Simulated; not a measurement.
Np26+, configuration [Kr] 4d10 4f13.75 5s2 5p5 5d0.25 (fractional occupations, a model configuration). Calculated with a radial shooting solver on a logarithmic mesh with Libxc functionals: scalar-relativistic Kohn-Sham, exchange-only PBE, spin-polarised, spherical densities, finite nucleus; open shells are filled with parallel spins first (spin-orbit coupling, left out, can overturn this in heavy ions); Fermi nuclear charge, rms radius 5.7436 fm.

Unscreened Slater integrals over Kohn-Sham orbitals (eV). They are taken over the spin-up orbitals. Empty in this configuration: 5f.

| integral | value |
|---|---|
| F0(5d,5d) | 33.453 |
| F2(5d,5d) | 17.786 |
| F4(5d,5d) | 12.329 |
| F0(5d,5p) | 34.767 |
| F2(5d,5p) | 18.443 |
| G1(5d,5p) | 23.224 |
| G3(5d,5p) | 14.835 |
| F0(5d,5s) | 35.997 |
| G2(5d,5s) | 16.975 |
| F0(5d,4f) | 41.605 |
| F2(5d,4f) | 12.715 |
| F4(5d,4f) | 6.4908 |
| G1(5d,4f) | 3.7061 |
| G3(5d,4f) | 3.9852 |
| G5(5d,4f) | 3.3724 |
| F0(5d,5f) | 31.918 |
| F2(5d,5f) | 16.589 |
| F4(5d,5f) | 11.352 |
| G1(5d,5f) | 20.577 |
| G3(5d,5f) | 13.216 |
| G5(5d,5f) | 9.6773 |
| F0(5p,5p) | 36.330 |
| F2(5p,5p) | 19.618 |
| F0(5p,5s) | 37.815 |
| G1(5p,5s) | 25.227 |
| F0(5p,4f) | 44.330 |
| F2(5p,4f) | 14.611 |
| G2(5p,4f) | 4.4987 |
| G4(5p,4f) | 4.2095 |
| F0(5p,5f) | 33.019 |
| F2(5p,5f) | 16.846 |
| G2(5p,5f) | 15.598 |
| G4(5p,5f) | 10.885 |
| F0(5s,5s) | 39.609 |
| F0(5s,4f) | 47.484 |
| G3(5s,4f) | 5.5621 |
| F0(5s,5f) | 34.041 |
| G3(5s,5f) | 11.644 |
| F0(4f,4f) | 72.970 |
| F2(4f,4f) | 37.943 |
| F4(4f,4f) | 24.577 |
| F6(4f,4f) | 17.920 |
| F0(4f,5f) | 39.092 |
| F2(4f,5f) | 11.429 |
| F4(4f,5f) | 5.7088 |
| F6(4f,5f) | 3.6986 |
| G0(4f,5f) | 3.4504 |
| G2(4f,5f) | 4.5222 |
| G4(4f,5f) | 3.5999 |
| G6(4f,5f) | 2.8404 |
| F0(5f,5f) | 30.654 |
| F2(5f,5f) | 15.958 |
| F4(5f,5f) | 10.932 |
| F6(5f,5f) | 8.2688 |

Derived for the open shells (J is the average intra-shell exchange parameter used in DFT+U). 4f: F4/F2 = 0.648, F6/F2 = 0.472, J = (286 F2 + 195 F4 + 250 F6)/6435 = 3.127 eV. 5p: J = F2/5 = 3.924 eV. 5d: Racah B = F2/49 - 5 F4/441 = 0.2232 eV, C = 35 F4/441 = 0.9785 eV, C/B = 4.38, F4/F2 = 0.693, J = (F2 + F4)/14 = 2.151 eV.

Cost: the calculation behind this took 0.37 s of wall time on one thread (processor not recorded).
